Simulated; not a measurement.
As II, configuration [Ar] 3d10 4s2 4p2.

All-electron calculation, Dirac Kohn-Sham, PBE, spin-unpolarised, spherical densities, finite nucleus; open shells are shared between the two j in proportion to 2j + 1; Fermi nuclear charge, rms radius 4.0968 fm. Program: a radial shooting solver on a logarithmic mesh with Libxc functionals.

Energy parts (eV):
| part | energy |
|---|---|
| total | -61513.424 |
| kinetic | 62900.910 |
| electron-nucleus | -148180.775 |
| Hartree | 26036.873 |
| exchange-correlation | -2270.432 |

Orbitals (lengths in bohr, moments of r in powers of bohr; <r^-3> diverges for s and p1/2; r(max) is where P^2 peaks):
orbital      occ.  eigenvalue (eV)  <r^-3>   r(max)  small-component weight
1s1/2           2        -11725.54       -  0.02973                1.43e-02
2s1/2           2        -1495.903       -   0.1701                2.78e-03
2p1/2           2        -1337.520       -   0.1342                2.77e-03
2p3/2           4        -1300.956    1064   0.1373                2.72e-03
3s1/2           2        -200.0069       -   0.5218                6.49e-04
3p1/2           2        -146.7955       -   0.5154                5.98e-04
3p3/2           4        -141.7723   147.4   0.5239                5.82e-04
3d3/2           4         -50.8221   17.29   0.4753                4.56e-04
3d5/2           6         -50.0928   16.77   0.4781                4.51e-04
4s1/2           2         -23.3510       -    1.596                8.56e-05
4p1/2    0.666667         -13.5643       -    1.881                5.78e-05
4p3/2     1.33333         -13.2299   9.874    1.913                5.62e-05

The highest occupied level is 4p3/2 at -13.230 eV. Summed over all electrons, <r^2> = 30.10 bohr^2, which gives a Langevin (diamagnetic) susceptibility term of -23.8 x 10^-6 cm^3/mol. The density falls to 0.001 e/bohr^3 at r = 3.96 bohr. For comparison, the ionisation energy in NIST's Atomic Spectra Database is 18.589 eV (measured). In exact Kohn-Sham theory the highest level is minus the ionisation energy, but local and semilocal functionals leave it too shallow, through self-interaction and a potential that decays too fast; potentials with the right tail come closer. The electron density at the nucleus is 3.557e+04 e/bohr^3.

Beside tabulated values, note that spin-unpolarised runs miss the spin-polarisation part of the exchange energy of open shells.

Timing: the calculation behind this took 0.09 s (wall time) on one thread (processor not recorded).
